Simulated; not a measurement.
Reaction (substitution at a C–Si bond): `CC[SiH2][SiH2]F` + `[CH3][SnH]([OH])[F]` → `CC[O][SnH]([CH3])[F]` + `F[SiH2][SiH3]`

Computed with an electronic-structure code on PBE0-D4/def2-TZVP structures; ΔE is electronic, products minus reactants. CCSD(T)/CBS adds triple-zeta CCSD(T) − MP2 to the extrapolated MP2 energy (def2 sets, frozen cores). Functionals use def2-TZVPP. B3LYP here is the variant with VWN-RPA as its local correlation; programs differ in this. Elements past krypton have def2 core potentials. For Sn outer-core shells are correlated without core-valence functions, which leaves a few kJ/mol of doubt a bond. One conformer a species, not always the lowest.

`CC[SiH2][SiH2]F`:

Cartesian coordinates in Å:
```
C -1.905 1.173 0.633
C -1.045 -0.026 0.243
Si 0.753 0.418 -0.083
Si 2.025 -1.452 -0.698
F 1.376 -2.139 -2.003
H -1.909 1.933 -0.153
H -2.943 0.879 0.812
H -1.536 1.649 1.545
H -1.071 -0.788 1.029
H -1.443 -0.507 -0.657
H 1.380 0.992 1.144
H 0.845 1.448 -1.157
H 2.042 -2.482 0.376
H 3.430 -1.097 -1.030
```

`[CH3][SnH]([OH])[F]`:

```xyz
9

C     0.863    0.443   -0.987
Sn   -0.207    0.086    0.807
O    -0.946   -1.722    0.878
F    -1.749    1.237    0.684
H     1.242    1.465   -0.994
H     1.695   -0.256   -1.070
H     0.186    0.305   -1.830
H     0.498    0.350    2.328
H    -1.581   -1.908    0.183
```

`CC[O][SnH]([CH3])[F]`:

```xyz
15

C     2.299   -0.724    0.301
C     1.244   -0.969   -0.757
O     0.278    0.058   -0.827
Sn   -1.007    0.416    0.598
C    -2.568    1.502   -0.322
F    -1.682   -1.332    1.059
H     1.868   -0.734    1.306
H     2.784    0.243    0.145
H     3.064   -1.504    0.265
H     0.764   -1.941   -0.588
H     1.717   -1.013   -1.745
H    -0.263    0.960    2.033
H    -2.151    2.078   -1.148
H    -3.052    2.171    0.389
H    -3.295    0.789   -0.708
```

`F[SiH2][SiH3]`:

```xyz
8

F     0.094   -1.631    1.573
Si   -0.737   -0.608    0.654
Si    0.733    0.635   -0.681
H    -1.676   -1.406   -0.176
H    -1.523    0.274    1.557
H     1.666    1.428    0.162
H    -0.073    1.566   -1.517
H     1.518   -0.259   -1.572
```

```tsv
level	ΔE (kJ/mol)	difference from CCSD(T)/CBS
PBE-D4	72.6	-0.5
r2SCAN-D4	72.2	-0.9
PBE0-D4	74.3	1.2
B3LYP-D4	67.7	-5.4
ωB97X-V	68.0	-5.1
ωB97M-V	73.1	0.0
B2PLYP	70.8	-2.3
PBE	72.9	-0.2
r2SCAN	72.3	-0.8
PBE0	74.6	1.5
B3LYP	68.2	-4.9
HF/def2-TZVPP	61.7	-11.4
MP2/def2-TZVPP	77.9	4.8
SCS-MP2/def2-TZVPP	71.9	-1.2
CCSD/def2-TZVPP	70.1	-3.0
CCSD(T)/def2-TZVPP	70.4	-2.7
HF/def2-QZVPP	61.6	-11.5
MP2/def2-QZVPP	79.5	6.4
SCS-MP2/def2-QZVPP	73.7	0.6
HF/CBS(def2)	61.6	-11.5
MP2/CBS(def2)	80.7	7.6
CCSD/CBS(def2)	72.9	-0.2
CCSD(T)/CBS	73.1	0
```

Largest T1 diagnostic among the species: 0.013.

In def2-TZVPP, CCSD(T) changes the Hartree–Fock value by +8.6 kJ/mol (the triples alone add +0.3 kJ/mol) and MP2 changes it by +16.2 kJ/mol.

CCSD(T)/CBS has its own doubt, a few kJ/mol and more with outer-core shells, so smaller differences from it don't rank the levels.

Wall-clock times of runs on species here (8 to 15 atoms): PBE-D4/def2-TZVPP single point (4 runs), 1.4 to 4.6 s each on 2 to 4 threads, plus one NVIDIA H100 GPU for one of the runs; B97M-V/def2-TZVPP single point (2 runs), 4.1 to 4.2 s each on 2 to 4 threads; B3LYP-D4/def2-TZVPP single point (4 runs), 2 to 10 s each on 2 to 4 threads, plus one NVIDIA H100 GPU for one of the runs; wB97M-V/def2-TZVPP single point (4 runs), 4.7 to 16 s each on 2 to 4 threads, plus one NVIDIA H100 GPU for one of the runs; PBE0-D4/def2-TZVP relaxation (4 runs), 8.5 to 73 s each on 2 to 4 threads, plus one NVIDIA H100 GPU for one of the runs; PBE0-D4/def2-TZVP vibrational analysis (2 runs), 40 to 81 s each on 2 to 4 threads. They ran on AMD EPYC 7R13 or Arm Neoverse V1 (where recorded). Some hosts and some GPUs were shared, so the times are rough. The program was a development build.
